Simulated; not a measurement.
Input (CCSD(T)/aug-cc-pVDZ):

Input:
```yaml
crystal:
  periodic: [false, false, false]
  atoms:
    - {symbol: C, position_ang: [-2.63274307, -0.29139094, -0.22177699]}
    - {symbol: C, position_ang: [-1.15382349, -0.42222108, -0.58585437]}
    - {symbol: C, position_ang: [-0.32048590, 0.82129737, -0.22804780]}
    - {symbol: C, position_ang: [1.14692349, 0.68901353, -0.51042971]}
    - {symbol: C, position_ang: [1.96995171, -0.05611019, 0.30528580]}
    - {symbol: O, position_ang: [1.66994984, -0.69651074, 1.35820230]}
    - {symbol: H, position_ang: [-2.75174753, -0.11854350, 0.85211213]}
    - {symbol: H, position_ang: [-3.20515367, -1.18889632, -0.47895226]}
    - {symbol: H, position_ang: [-3.09433055, 0.55660060, -0.74030290]}
    - {symbol: H, position_ang: [-0.70970128, -1.27046692, -0.06003602]}
    - {symbol: H, position_ang: [-1.04969547, -0.62413953, -1.65806017]}
    - {symbol: H, position_ang: [-0.47126566, 1.00442873, 0.84611696]}
    - {symbol: H, position_ang: [-0.74492372, 1.68815579, -0.75628548]}
    - {symbol: H, position_ang: [1.56674638, 1.15765651, -1.39521880]}
    - {symbol: H, position_ang: [3.04153646, -0.07624140, -0.03005359]}
basis:
  gaussian:
    orbitals: aug-cc-pVDZ
total_charge: -1
magnetization: {spin_polarized: false}
correlation: {method: ccsd_t, electrons: outside_noble_gas}
output: {forces: true}
```

Output:

```
Functional definition: HF
integrals: 1.31 GiB planned
2166 factors; integrals over basis functions are off by at most 8.7e-4 eV
1.02 GiB of device memory are held for the factors and their scratch space
mean field: 1.30 GiB planned
mean field evaluation 1: about -7327.8274 eV, gradient 3.8e1 eV
mean field evaluation 2: about -7327.8450 eV, gradient 3.8e1 eV
mean field evaluation 4: about -7331.9265 eV, gradient 6.3e0 eV
mean field evaluation 8: about -7332.0304 eV, gradient 3.7e-1 eV
mean field evaluation 16: about -7331.9052 eV, gradient 6.3e0 eV
mean field -7332.03140556 eV, -269.4471843250 hartree, gradient 3.6e-6 eV, S^2 0.000000; 0 other end points of the search recorded, 0 dependent functions left out
6 core orbitals not correlated
reference -7332.03140556 eV, -269.4471843250 hartree; 18, 18 occupied and 195, 195 virtual orbitals, 2166 factors
densities: 10.77 GiB planned
second order -25.77585601 eV of doubles, -0.00000000 eV of singles
coupled cluster: 8.18 GiB planned
cycle   1  -26.35318088 eV  change   -5.8e-1 eV  update   1.4e-1
cycle   2  -27.01848390 eV  change   -6.7e-1 eV  update   4.5e-2
cycle   3  -27.23257353 eV  change   -2.1e-1 eV  update   2.7e-2
cycle   4  -27.24425577 eV  change   -1.2e-2 eV  update   7.9e-3
cycle   5  -27.23798334 eV  change    6.3e-3 eV  update   4.9e-3
cycle   6  -27.23746671 eV  change    5.2e-4 eV  update   2.0e-3
cycle   7  -27.23775171 eV  change   -2.8e-4 eV  update   1.1e-3
cycle   8  -27.23751658 eV  change    2.4e-4 eV  update   5.9e-4
cycle   9  -27.23731937 eV  change    2.0e-4 eV  update   2.8e-4
cycle  10  -27.23753511 eV  change   -2.2e-4 eV  update   1.5e-4
cycle  11  -27.23749835 eV  change    3.7e-5 eV  update   7.4e-5
cycle  12  -27.23745187 eV  change    4.6e-5 eV  update   3.2e-5
cycle  13  -27.23744026 eV  change    1.2e-5 eV  update   1.6e-5
cycle  14  -27.23743258 eV  change    7.7e-6 eV  update   8.5e-6
cycle  15  -27.23742826 eV  change    4.3e-6 eV  update   4.1e-6
perturbative correction -1.05622020 eV, -0.0388153766 hartree
the calculation of the forces begins
1.02 GiB of device memory are held for the factors and their scratch space
Total energy: -7360.32505403 eV, -270.4869567279 hartree
Atom 0 at    -2.632743    -0.291391    -0.221777 Å, force     0.086424     0.029955    -0.011090 eV/Å
Atom 1 at    -1.153823    -0.422221    -0.585854 Å, force     0.032859     0.080854     0.013978 eV/Å
Atom 2 at    -0.320486     0.821297    -0.228048 Å, force    -0.218761    -0.067973     0.042363 eV/Å
Atom 3 at     1.146923     0.689014    -0.510430 Å, force    -0.418718     0.333994    -0.429688 eV/Å
Atom 4 at     1.969952    -0.056110     0.305286 Å, force     0.809662     0.045389    -0.367988 eV/Å
Atom 5 at     1.669950    -0.696511     1.358202 Å, force    -0.378083    -0.676962     1.154202 eV/Å
Atom 6 at    -2.751748    -0.118543     0.852112 Å, force    -0.041886     0.067775     0.477451 eV/Å
Atom 7 at    -3.205154    -1.188896    -0.478952 Å, force    -0.232096    -0.388931    -0.116228 eV/Å
Atom 8 at    -3.094331     0.556601    -0.740303 Å, force    -0.192277     0.365742    -0.236104 eV/Å
Atom 9 at    -0.709701    -1.270467    -0.060036 Å, force     0.203733    -0.392885     0.240876 eV/Å
Atom 10 at    -1.049695    -0.624140    -1.658060 Å, force     0.041580    -0.071909    -0.475157 eV/Å
Atom 11 at    -0.471266     1.004429     0.846117 Å, force    -0.053727     0.081901     0.458529 eV/Å
Atom 12 at    -0.744924     1.688156    -0.756285 Å, force    -0.167435     0.368722    -0.238632 eV/Å
Atom 13 at     1.566746     1.157657    -1.395219 Å, force     0.234536     0.224501    -0.414596 eV/Å
Atom 14 at     3.041536    -0.076241    -0.030054 Å, force     0.294187    -0.000172    -0.097917 eV/Å
Dipole moment:    -1.171331     0.158812    -0.562246 e Å
```
